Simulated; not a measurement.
Reaction (formal exchange of groups at the Si–B bond): `B[SiH](C)BF` + `NS` → `B[SiH](C)S` + `NBF`

Program: an electronic-structure code. Geometries: PBE0-D4/def2-TZVP. ΔE: electronic, gas phase. CBS: MP2 limit from def2 TZ/QZ plus the TZ coupled-cluster correction, frozen cores. This one scheme is used for every species. Functionals use def2-TZVPP. One conformer a species, not always the lowest.

Problem. Is it downhill or uphill in electronic energy at CCSD(T)/CBS, and by how much? (Estimate.)

Solution. Computed: Downhill: ΔE = -326.1 kJ/mol.

Problem. What do these levels give: ωB97M-V, PBE, MP2/def2-TZVPP, SCS-MP2/def2-TZVPP, HF/CBS(def2), CCSD/CBS(def2)? (An estimate is asked.)

Solution. Computed: ωB97M-V -326.0, PBE -305.7, MP2/def2-TZVPP -340.6, SCS-MP2/def2-TZVPP -332.8, HF/CBS(def2) -335.7, CCSD/CBS(def2) -327.7 kJ/mol.

Largest T1 diagnostic among the species: 0.014.

From PBE to PBE0 (25 % exact exchange), in def2-TZVPP and without D4, ΔE moves by −12.3 kJ/mol.

Wall-clock times of runs on species here: CCSD(T)/def2-TZVPP single point (4 runs), 2.4 s to 13 min each. They ran on 2 to 4 threads of various AMD EPYC and Arm Neoverse processors (where recorded). Some shared hosts; development build.
